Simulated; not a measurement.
Starting geometry of a relaxation: [Si(OH)4]+ (intended: bonds 4 H–O, 4 O–Si), torsions set: O1-Si2-O3-H7 = 60 deg, O1-Si2-O4-H8 = 90 deg.

```xyz
9

O      0.6350     1.1983    -0.7725
Si    -0.0723     0.0056     0.0742
O     -1.1103     0.7173     1.1016
O     -0.7467    -0.9980    -1.0110
O      0.9328    -0.8952     0.9786
H      0.9152     1.9807    -0.3071
H     -1.8141     1.2481     0.7405
H     -0.2253    -1.7215    -1.3454
H      1.4860    -1.5355     0.5412
```
Charge +1, spin multiplicity 2.

**Question.** What does the optimisation end at, by PBE0/def2-TZVP, unrestricted?

**Answer.** After 16 energy evaluations the energy has fallen by 65.3 kJ/mol and the intended bonds are there. The end point (C1): minimum. The set torsions now read 133, 23°.

Final geometry:
Distances (Å): O1–Si2 1.679, O1–H6 0.975, Si2–O3 1.575, Si2–O4 1.575, Si2–O5 1.685, O3–H7 0.961, O4–H8 0.960, O5–H9 0.973; angles (°): Si2–O1–H6 119.8, O1–Si2–O3 113.7, O1–Si2–O4 113.1, O1–Si2–O5 83.0, O3–Si2–O4 117.4, O3–Si2–O5 107.1, O4–Si2–O5 117.8, Si2–O3–H7 126.3, Si2–O4–H8 130.3, Si2–O5–H9 121.5.

Another start of this set ends 3.17 kJ/mol lower at this level (same bonds; that end against this one: another conformation, H–O–Si–O torsions 29/32/82° against 2/23/26/32/71/79°; C2). At the end point <S²> = 0.76. Bonds are judged by distance (1.2 times the sum of covalent radii, 1.32 for bridging hydrogen, 1.5 where pieces are held stiffly; atoms across a flat four-ring of two O, N, S or halogen bridges, and doubly bridged s-block atoms, are not joined).
